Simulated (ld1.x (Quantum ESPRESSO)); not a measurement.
**LDA (PZ) RRKJ dataset for uranium (U), fully relativistic all-electron reference.**

ld1.x (Quantum ESPRESSO) 7.5 input, shortened:

```
&input
   title='U', zed=92., rel=2, dft='PZ', iswitch=3,
   config='[Rn] 5f4 6d0 7s2 7p0', rel_dist='average'
 /
 &inputp
   pseudotype=2, tm=.false., lloc=-1, rcloc=1.20,
   nlcc=.true., rcore=1.40
 /
4
7S  1  0   2.00   0.00  3.40  3.40  0.0
6P  2  1   6.00   0.00  3.20  3.20  0.0
6D  3  2   0.00   0.00  4.20  4.20  0.0
5F  4  3   4.00   0.00  1.35  1.35  0.0
 &test
   configts(1)='5f4 6p6 6d0 7s2 7p0'
 /
```

Open shells are filled in proportion to 2j + 1 (rel_dist='average').

All-electron outer shells of the reference configuration (LDA (PZ), scalar-relativistic, ld1.x):

| shell | level (eV) | outermost node (bohr) | outermost maximum (bohr) |
| --- | --- | --- | --- |
| 5d | -95.38 | 0.43 | 0.80 |
| 6s | -45.57 | 0.78 | 1.35 |
| 6p | -21.45 | 0.89 | 1.63 |
| 7s | -4.00 | 1.77 | 3.55 |
| 6d | -1.76 | 1.08 | 2.56 |
| 7p | -1.10 | 2.27 | 5.22 |
| 5f | -0.95 | 0.44 | 1.08 |

Question: Does this generation succeed?

Answer: No. ld1.x (Quantum ESPRESSO) 7.5 stopped with "compute_chi: n is too large": the Bessel-function wave could not be built (negative determinant in compute_phi), and the routine for χ then failed on it.

Time and hardware: the calculation behind this lasted 0.35 s of wall time on one thread (processor not recorded).
